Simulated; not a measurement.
A made-up structure of C2H4BN, singlet:

```
8
angstrom
B -0.5800 0.9724 -0.3527
N -0.0389 0.0652 -0.0237
C 1.0169 -0.3993 0.4619
C -0.0758 -1.1786 0.1105
H -1.7021 0.7085 -0.7779
H 0.0933 1.9887 -0.2005
H 2.0253 -0.0928 0.8356
H -0.7387 -2.0640 -0.0531
```

It is relaxed with PBE-D4/def2-SVP and then PBE0-D4/def2-TZVP. Atoms count as bonded within 1.22 times the sum of their covalent radii (H–H: 0.88 Å). The end point is not checked to be a true minimum.

Question: Does its bonding change? (Judge from chemistry; the calculation decides.)

Answer: Computed: No: no bond forms or breaks.

Where it ends: The first stage lowers the energy by 5.50 eV in 8 steps. It ends as C₂H₄BN ([BH2][N]1[CH][CH]1):
```xyz
8
angstrom
B -0.7161 1.2006 -0.4355
N -0.0481 0.0806 -0.0292
C 1.0868 -0.6133 0.5160
C 0.0751 -1.3347 0.1907
H -1.8243 1.0721 -0.8712
H -0.1618 2.2577 -0.3367
H 2.0738 -0.4190 0.8944
H -0.4854 -2.2440 0.0716
```

Labels in which every atom is bracketed show which atoms are joined, not bond orders.

For scale, one of the runs: PBE0-D4/def2-TZVP relaxation, 148 basis functions, launched by `dft run in.yaml --threads 2 --pin off --events-out ev --progress --plain --max-ram 4352MiB`. The run took about 20 s on 2 CPU threads of an Arm Neoverse N1 (shared host).
